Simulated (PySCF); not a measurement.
Predicted microwave data (PBE0-D3(BJ)/def2-SVP geometry optimisation, gas phase in PySCF 2.14.0) for one isomer of C2H8GeOSi2:

| Item | Value |
| --- | --- |
| Rotational constants | A = 1953, B = 1237, C = 1026 MHz |
| Dipole components | \|μa\| = 0.59 D, \|μb\| = 0.58 D, \|μc\| = 1.71 D |
| Inertial defect | -175.04 u·Å² |
| κ | -0.55 |

**Question.** Which candidate fits, each taken in the one conformer that was computed?
A. `[SiH3:1][O:2][SiH2:3][C:4]#[C:5][GeH3:6]` with Si1–O2–Si3–C4 24°
B. `[O:1]=[CH:2][Si@@H:3]1[CH2:4][SiH2:5][GeH2:6]1` with O1–C2–Si3–C4 19°, C2–Si3–C4–Si5 -83°, Si3–C4–Si5–Ge6 -21°, C4–Si5–Ge6–Si3 17°, C2–Si3–Ge6–Si5 89°
C. `[CH:1]#[C:2][GeH2:3][O:4][SiH2:5][SiH3:6]` with C2–Ge3–O4–Si5 53°, Ge3–O4–Si5–Si6 -52°
D. `[SiH3:1][C:2]#[C:3][SiH2:4][O:5][GeH3:6]` with C3–Si4–O5–Ge6 -12°

**Answer.** B. It is O=C[Si@@H]1C[SiH2][GeH2]1, an asymmetric top, point group C1. The candidates at the same level (rigid rotor, commonest isotopes):

```
                    SMILES  A (MHz)  B (MHz)  C (MHz)  μa (D)  μb (D)  μc (D)  Δ (u·Å²)  point group                        rotor
  [SiH3]C#C[SiH2][O][GeH3]     2111    609.5    481.5    0.28    1.38    0.13    -18.90            –               asymmetric top
 O=C[Si@@H]1C[SiH2][GeH2]1     1953     1237     1026    0.59    0.58    1.71   -175.04           C1               asymmetric top
  [SiH3]O[SiH2]C#[C][GeH3]     2971    434.4    384.6    1.11    0.52    0.13    -19.31           C1  near-prolate asymmetric top
C#[C][GeH2][O][SiH2][SiH3]     1989     1017    696.1    0.98    1.01    0.44    -24.82           C1               asymmetric top
```

`[SiH3]C#C[SiH2][O][GeH3]` has C 53 % too low; `[SiH3]O[SiH2]C#[C][GeH3]` has B 65 % too low; `C#[C][GeH2][O][SiH2][SiH3]` has C 32 % too low. No structure here is proved a minimum.

Cost: 4 timed runs behind this (PBE0-D3(BJ)/def2-SVP geometry optimisation; inputs of 14 atoms) took 87 s to 3.1 min of wall time each, on one thread of Arm Neoverse V2 (where recorded). Some hosts were shared with other jobs.
